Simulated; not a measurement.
The numbers below are computed, except where a source is named.
Effect of the nuclear size on neutral meitnerium, [Rn] 5f14 6d7 7s2. Code: a radial shooting solver on a logarithmic mesh with Libxc functionals. Model: Dirac Kohn-Sham, relativistic LDA (MacDonald-Vosko exchange, VWN5 correlation), spin-unpolarised, spherical densities, finite nucleus; open shells are shared between the two j in proportion to 2j + 1; Fermi nuclear charge, rms radius 6.02 fm. The rms radius is varied about that value; shifts are against it.

rms radius (fm),total energy shift (eV),density at nucleus (e/bohr^3),1s1/2 shift (meV),2s1/2 shift (meV),6s1/2 shift (meV),6p1/2 shift (meV),7s1/2 shift (meV),6d5/2 shift (meV),7p1/2 (empty) shift (meV)
5.3394,-413,2.9e+07,-148000,-30400,-138,-13.1,-13.0,5.76,1.05
5.7547,-162,2.719e+07,-58100,-11900,-54.2,-5.16,-5.07,2.25,0.409
6.0196,0,2.615e+07,0.000,0.000,0.000,0.000,0.000,0.000,0.000
6.5252,312,2.44e+07,112000,22900,104,9.99,9.75,-4.34,-0.785
6.6757,405,2.392e+07,146000,29800,135,13.0,12.7,-5.64,-1.02

Slopes of the eigenvalues against <r^2> in GHz/fm^2, as finite differences over the two radii next to the reference (eigenvalue slopes, not the field-shift constants of lines): 1s1/2 4350000, 2s1/2 890000, 6s1/2 4050, 6p1/2 387, 7s1/2 379, 6d5/2 -169, 7p1/2 (empty) -30.5.

Timing: 5 timed runs behind this took 0.23 s of wall time each, on one thread (processor not recorded).
